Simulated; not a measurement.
Computed order of ionisation of lead. At each step one electron was removed from each of the four highest sub-shells of the ion before, moves of one valence electron (up to charge 6) and the configuration listed by NIST were tried, and the lowest configuration was kept. Level of theory: scalar-relativistic Kohn-Sham, r2SCAN, spin-polarised, spherical densities, finite nucleus; meta-GGA in the generalised Kohn-Sham scheme; Fermi nuclear charge, rms radius of each element as measured or else 0.836 A^(1/3) + 0.57 fm (a radial shooting solver on a logarithmic mesh with Libxc functionals). Open shells are filled with parallel spins first.

| species | lowest configuration found | NIST configuration | margin to the next tried (eV) | IE (eV) | NIST IE (eV) | kind |
|---|---|---|---|---|---|---|
| Pb | [Hg] 6p2 | same | 6.375 | 7.183 | 7.417 | exp. |
| Pb+ | [Hg] 6p1 | same | 7.632 | 13.517 | 15.032 | exp. |
| Pb2+ | [Hg] | same | 9.441 | 31.917 | 31.937 | exp. |
| Pb3+ | [Xe] 4f14 5d10 6s1 | same | 11.874 | 42.693 | 42.333 | exp. |
| Pb4+ | [Xe] 4f14 5d10 | same | 14.562 | 69.992 | 68.8 | semi-emp. |
| Pb5+ | [Xe] 4f14 5d9 | same | 17.350 | 86.193 | 83 | theory |
| Pb6+ | [Xe] 4f14 5d8 | same | 20.153 | 103.02 | 100 | theory |
| Pb7+ | [Xe] 4f14 5d7 | same | 70.887 | 120.35 | 120 | theory |
| Pb8+ | [Xe] 4f14 5d6 | same | 72.312 | 137.97 | 138 | theory |
| Pb9+ | [Xe] 4f14 5d5 | same | 73.929 | 163.71 | 158 | theory |
| Pb10+ | [Xe] 4f14 5d4 | same | 67.796 | 183.22 | 182 | theory |
| Pb11+ | [Xe] 4f14 5d3 | same | 70.217 | 203.16 | 203 | theory |
| Pb12+ | [Xe] 4f14 5d2 | same | 72.763 | 223.46 | 224 | theory |
| Pb13+ | [Xe] 4f14 5d1 | same | 75.478 | 243.92 | 245 | semi-emp. |

Reference values: NIST Atomic Spectra Database (exp. = measured, semi-emp. = semi-empirical, theory = theoretical value adopted there). Open shells are spherical and high-spin; term and fine-structure splittings are not resolved. Spin-orbit splitting is averaged out at the scalar-relativistic level.

Beside tabulated values, note that scalar-relativistic runs lack spin-orbit coupling.

Run times: 15 timed runs behind this took 0.33 to 4.8 s of wall time each (median 0.37 s), on one thread (processor not recorded).
